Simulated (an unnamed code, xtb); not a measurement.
One start relaxed at several levels (xtb for GFN2-xTB, else the unnamed code in def2-TZVP with def2 ECPs; no orbitals frozen; the unnamed code runs restricted): ZrH4, start shape: trigonal monopyramidal.

```xyz
5

Zr    -0.1313    -0.2783    -0.2930
H      0.5252     1.1133     1.1719
H     -0.2434     1.2846    -1.7276
H     -1.8224    -0.7428     0.9062
H      1.6719    -1.3768    -0.0576
```
Charge 0, spin multiplicity 1.

Bonds are judged by distance (1.2 times the sum of covalent radii, 1.32 for bridging hydrogen, 1.5 where pieces are held stiffly; atoms across a flat four-ring of two O, N, S or halogen bridges, and doubly bridged s-block atoms, are not joined).

```csv
level,first stationary point,lowering from it (kcal/mol),final structure,point group,Zr–H bonds (Å),lowest mode (cm⁻¹),"rough cost (core-s, shared machine)"
GFN2-xTB,minimum,0.0,"same bonds, tetrahedral",Td,1.918 to 1.919,576,-
HF,minimum,0.0,"same bonds, tetrahedral",Td,1.861,559,9
MP2,minimum,0.0,"same bonds, tetrahedral",Td,1.840,525,20
CCSD(T),minimum,0.0,"same bonds, tetrahedral",Td,1.848 to 1.849,514,100
```

CCSD(T): Frozen orbitals beyond the core potentials: 0.
